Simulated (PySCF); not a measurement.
Here is a job for PySCF.
```python
from pyscf import gto, scf

mol = gto.M(
    atom='''
Se    0.090386    0.108805    0.817836
Cl    0.976743    1.181393   -0.742519
Cl   -1.157515   -1.399003   -0.893154
''',
    basis='cc-pvdz',
    charge=0,
    spin=2,
    verbose=3,
)

mf = scf.UHF(mol)
mf = mf.density_fit(auxbasis='def2-universal-jkfit')
mf.kernel()
```

Question: What does this run give for the nuclear repulsion energy, <S^2>, dipole moment, HOMO energy?

Answer: 
```
Property                        Value
------------------------  -----------
nuclear repulsion energy  309.5809 Eh
<S^2>                           2.030
dipole moment                  3.29 D
HOMO energy                 -10.00 eV
```

These values belong to the state on which the SCF converged, which isn't shown to be the lowest.
